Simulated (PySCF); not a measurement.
Cl4Pd (SMILES [Cl][Pd-2]([Cl])([Cl])[Cl]), charge -2, singlet, at a GFN2-xTB geometry (such geometries of metal compounds can be far from the true shape) (core potentials on Pd).

PySCF was given this input:
```python
from pyscf import gto, scf

mol = gto.Mole()
mol.atom = '''
    Pd   -0.000000   -0.000000   -0.000000
    Cl    2.190135   -0.739660    0.014657
    Cl    0.739588    2.190172    0.012579
    Cl   -2.190135    0.739660   -0.014657
    Cl   -0.739588   -2.190172   -0.012579
'''
mol.basis = 'def2-svpd'
mol.ecp = {'Pd': 'def2-svpd'}
mol.charge = -2
mol.spin = 0
mol.verbose = 4
mol.build()

mf = scf.RHF(mol)
mf = mf.density_fit(auxbasis='def2-universal-jkfit')
mf.kernel()
```

### Question
What does this run give for the HOMO energy, total energy, Mulliken (on the basis functions themselves) charges in atom order?

### Answer

- HOMO energy: -2.19 eV
- total energy: -1964.6120 Eh
- Mulliken (on the basis functions themselves) charges in atom order: Pd1 0.97, Cl2 -0.74, Cl3 -0.74, Cl4 -0.74, Cl5 -0.74
